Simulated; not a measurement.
Species: GeHSBr, charge 0, singlet. GeHSBr (SMILES [Br][Ge][SH]).
B3LYP-D3(BJ)/def2-TZVP minimum from the program:
```xyz
4

Ge     0.2097    -1.0030     0.0964
Br     0.7916     1.2984    -0.0191
S     -2.0091    -0.7076    -0.1466
H     -2.2703    -2.0269    -0.0732
```
Charge 0, spin multiplicity 1.

Total energies in hartree. Open shells are spin-unrestricted; no spin-orbit coupling. Correlated methods leave the cores frozen (noble-gas shells, and filled d and f shells in the p block). No relativity. Where a partner has so few electrons that a lower coupled-cluster level is exact, that level stands in. Spin-orbit terms, left out, reach several kcal/mol for Br and I, and more for heavier atoms.

| species | HF/def2-TZVPP | CCSD(T)/def2-TZVPP | HF/def2-QZVPP | CCSD(T)/def2-QZVPP | CCSDT(Q)/def2-TZVPP |
|---|---|---|---|---|---|
| 1: GeHSBr (SMILES [SH][Ge][Br]) | -5045.98481 | -5046.47520 | -5046.08726 | -5046.61719 | -5046.47798 |
| 2: Ge (triplet) | -2075.32100 | -2075.38759 | -2075.36298 | -2075.43218 | -2075.38813 |
| 3: Br (doublet) | -2572.39810 | -2572.55635 | -2572.44770 | -2572.62201 | -2572.55702 |
| 4: S (triplet) | -397.50200 | -397.64674 | -397.51300 | -397.66869 | -397.64766 |
| 5: H (doublet) | -0.49981 | -0.49981 | -0.49998 | -0.49998 | -0.49981 |

Problem. Work out the atomisation energy (electronic, to ground-state atoms) in kcal/mol: take Hartree-Fock from def2-QZVPP, extrapolate the CCSD(T) correlation energy as X^-3 (X = 3, 4), and add CCSDT(Q) - CCSD(T) in def2-TZVPP. 1 hartree = 627.51 kcal/mol.

Solution. 
Species 1: correlation (64·(-0.52993) - 27·(-0.49039))/37 = -0.55878; step -0.00278; E1 = -5046.08726 + (-0.55878) + (-0.00278) = -5046.64882
Species 2: correlation (64·(-0.06920) - 27·(-0.06659))/37 = -0.07110; step -0.00054; E2 = -2075.36298 + (-0.07110) + (-0.00054) = -2075.43462
Species 3: correlation (64·(-0.17431) - 27·(-0.15825))/37 = -0.18603; step -0.00067; E3 = -2572.44770 + (-0.18603) + (-0.00067) = -2572.63440
Species 4: correlation (64·(-0.15569) - 27·(-0.14474))/37 = -0.16368; step -0.00092; E4 = -397.51300 + (-0.16368) + (-0.00092) = -397.67760
Species 5: correlation (64·(0.00000) - 27·(0.00000))/37 = 0.00000; step +0.00000; E5 = -0.49998 + (0.00000) + (+0.00000) = -0.49998
-1·E1 +1·E2 +1·E3 +1·E4 +1·E5 = 0.40222 hartree = 252.4 kcal/mol.
